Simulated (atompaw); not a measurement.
## S: PAW (atompaw) pseudisation with PBE, non-relativistic reference atom.

```json
{"Element": "sulfur (S)", "Generator": "atompaw 4.2.0.5", "Type": "PAW", "Functional": "PBE", "Relativity": "non-relativistic", "Frozen core": "[Ne]", "Valence charge": "6", "Reference configuration": "3s2 3p4", "Partial waves": "3s (bound): rc 1.95 bohr; 3s channel at -0.3 Ry: rc 1.65 bohr; 3p (bound): rc 1.75 bohr; 3p channel at 0.55 Ry: rc 1.75 bohr; 3d channel at 0.4 Ry: rc 1.95 bohr; 3d channel at 1.25 Ry: rc 1.95 bohr", "Local potential": "troulliermartins scheme with l = 3 at 0 Ry, radius 1.65 bohr", "Core correction": "smooth core density matched at 1.70 bohr", "Augmentation charge": "besselshape compensation charge, radius 1.90 bohr; PAW radius 1.95 bohr; waves and projectors: custom polynom2 7 10 vanderbiltortho"}
```

Estimate the cutoffs (Ry, on a coarse ladder) from which the occupation-weighted sum of valence levels, in a spherical-Bessel basis at the reference potential, stays within 10 and 1 mRy of its value at 400 Ry.

15 Ry and 18 Ry.

Does the potential have ghost states?

No extra level below or beside the all-electron valence levels (s, p, d, f tested).

Is the overlap operator S = 1 + Σ q|β⟩⟨β| positive definite (Bessel basis up to 400 Ry)?

Yes: its lowest eigenvalue is 0.68 (s channel).

Which valence shell sets the plane-wave cutoff?

3p: its level needs 15 Ry to come within 1 mRy, against 8 Ry for 3s.

Run time: the atompaw run behind this took 0.88 s of wall time on one thread (processor not recorded).
